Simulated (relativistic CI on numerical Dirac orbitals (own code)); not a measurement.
# Pa⁴⁺: resonant inelastic scattering at the O4,5 edge

Computed with this model: Dirac-Coulomb-Breit CI, KLI orbitals optimised for each configuration, a model potential for QED, valence Slater integrals scaled by 0.8, Kramers-Heisenberg scattering through one core-hole configuration in a parametric crystal field; configurations [Rn] 5f → [Xe] 4f14 5d9 5f2 6s2 6p6; 80 K; core-hole width 1 eV; summed over polarisations. Incident energies are the highest absorption maxima for each field (at most a few, so the weaker spin-orbit partner edge can be absent), on the computed scale of the free ion. Intensities are in per cent of the strongest line above 0.02 eV; levels within 1 cm⁻¹ are merged; final levels count from the ground level, the first row holds all elastic scattering, lines under 0.4 are left out and each table stops after 24 rows. The scale of the Slater integrals is a model choice and moves the terms in proportion.

Field parameters in Wybourne normalisation. The field is a parameter set, without covalency.

S is read from ⟨S²⟩ = S(S + 1).

D3d, B20 = -190, B40 = 2290, B43 = -4280, B60 = 740, B63 = 800, B66 = -1740 cm⁻¹:

```csv
Final level (eV),Degeneracy,Irrep,S,108.7 eV,112.8 eV,113.8 eV
0.000,2,Γ4,0.50,138.2,124.3,151.7
0.048,2,Γ5+Γ6,0.50,49.7,83.0,87.7
0.195,2,Γ4,0.50,49.6,76.9,100.0
0.659,2,Γ4,0.50,0.9,1.0,2.5
0.753,2,Γ5+Γ6,0.50,0.3,1.4,5.3
0.795,2,Γ4,0.50,2.1,3.9,7.8
0.927,2,Γ4,0.50,0.6,1.6,12.5
```

D4h, B20 = 830, B40 = -2170, B44 = -610, B60 = -350, B64 = -120 cm⁻¹:

```csv
Final level (eV),Degeneracy,Irrep,S,108.6 eV,112.7 eV,113.7 eV
0.000,2,Γ7,0.50,212.9,223.3,265.4
0.043,2,Γ6,0.50,5.5,16.4,37.9
0.092,2,Γ7,0.50,43.5,70.5,100.0
0.669,2,Γ6,0.50,1.1,0.9,6.2
0.721,2,Γ6,0.50,0.1,0.1,2.1
0.747,2,Γ7,0.50,0.3,0.7,3.8
0.780,2,Γ7,0.50,0.3,0.4,6.9
```

For the first field the strongest loss at the lowest incident energy is the level at 0.05 eV (S = 0.50, against 0.50 in the thermal ground state).
